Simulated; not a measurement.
Results of a calculation; reference values are marked as such.
Question: Code: a radial shooting solver on a logarithmic mesh with Libxc functionals. Model: scalar-relativistic Kohn-Sham, LDA (Slater exchange, Perdew-Wang correlation), spin-unpolarised, spherical densities, finite nucleus; Fermi nuclear charge, rms radius of each element as measured or else 0.836 A^(1/3) + 0.57 fm. Response by self-consistent Sternheimer equations with the Hartree and adiabatic LDA kernel, the relativistic mass of each level held fixed and spin-orbit coupling left out. For heavy and open-shell atoms this level of theory can miss by tens of per cent. Estimate the static dipole polarisabilities of Rf6+ ([Rn] 5f12) and Rf+ ([Rn] 5f14 6d1 7s2) and the C6 coefficients of the three pairs.

Answer: alpha = 3.207 and 44.13 bohr^3; C6 = 18.16 (Rf6+-Rf6+), 68.67 (Rf6+-Rf+), 460.5 (Rf+-Rf+) hartree bohr^6.

Cost: of two timed runs behind this, the shorter took 1.1 s of wall time and the longer 1.5 s, on one thread (processor not recorded).
